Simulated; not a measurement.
A geometry optimisation was started from the structure below. Al2(mu-H)2F4 (intended: bonds 1 Al–Al, 4 Al–F, 4 Al–H), positions of Al2 and F7 exchanged.

```xyz
8

Al     1.2676    -0.0203    -0.0020
Al    -2.0227     0.0000     1.4517
H     -0.0131     1.2180     0.0041
F      2.0387     0.0019     1.4356
F      2.0074    -0.0132    -1.4564
H      0.0088    -1.2116     0.0114
F     -1.2710     0.0238     0.0037
F     -2.0157     0.0015    -1.4481
```
Charge 0, spin multiplicity 1.

**Question.** Where does a relaxation with PBE/def2-TZVP, restricted take it?

**Answer.** After 24 energy evaluations the energy has fallen by 270.2 kcal/mol and the intended bonds are there. Against the start: Newly counted as bonds: Al1–Al2 (3.60 → 2.55 Å), Al2–H3 (2.76 → 1.74 Å), Al2–H6 (2.77 → 1.74 Å), Al2–F8 (2.90 → 1.65 Å). The end point (D2h): minimum.

Final geometry:
```xyz
8

Al     1.2662    -0.1424     0.0341
Al    -1.2662     0.1425    -0.0338
H      0.1349     1.0937    -0.4418
F      2.0606     0.3154     1.4078
F      2.0076    -0.7737    -1.2999
H     -0.1349    -1.0928     0.4439
F     -2.0105     0.7746     1.2981
F     -2.0577    -0.3171    -1.4085
```

Bonds are judged by distance (1.2 times the sum of covalent radii, 1.32 for bridging hydrogen, 1.5 where pieces are held stiffly; atoms across a flat four-ring of two O, N, S or halogen bridges, and doubly bridged s-block atoms, are not joined).
